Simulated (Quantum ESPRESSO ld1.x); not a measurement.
A nucleus of charge 92.5 with 91 electrons, 91 electrons, occupied as [Rn] 5f3 7s2. Calculated with ld1.x of Quantum ESPRESSO 7.5: non-relativistic Kohn-Sham, LDA (Slater exchange, VWN5 correlation), spin-unpolarised, spherical densities, point nucleus; relativity is left out, which matters for an element this heavy.

Normalised radial functions P(r) = r R(r), r in bohr:

```
   r/bohr * 5p, o 5d, + 6p (the largest magnitude, 1.35, reaches the edge; | marks zero, & curves that meet)
0.0005426                             &
0.0008768                             &
 0.001406                             &
 0.002272                             &
 0.003642                             &
 0.005886                             &*
 0.009436                             o+*
  0.01525                             |o+ *
  0.02445                             | o+   *
  0.03951                             |  +o  *
  0.06334                             +*      o
   0.1024                   *     +   |        o
   0.1641                         * +o|
   0.2652               o             |     +        *
   0.4252                            +&
   0.6871  *                 +        |                       o
    1.102              *              |       +         o
     1.78                           * |   o            +
    2.854                             &      +
    4.613                             &+
    7.395                             &
    11.95                             &
```

5p: eigenvalue -210.58 eV, 3 radial nodes at r = 0.0655, 0.182, 0.425 bohr, <r> = 0.781 bohr, 90 % of the charge inside 1.11 bohr. 5d: eigenvalue -123.29 eV, 2 radial nodes at r = 0.158, 0.427 bohr, <r> = 0.867 bohr, 90 % of the charge inside 1.26 bohr. 6p: eigenvalue -35.917 eV, 4 radial nodes at r = 0.0653, 0.180, 0.409, 0.919 bohr, <r> = 1.83 bohr, 90 % of the charge inside 2.62 bohr.

Time and hardware: the calculation behind this took 0.64 s on one thread (processor not recorded).
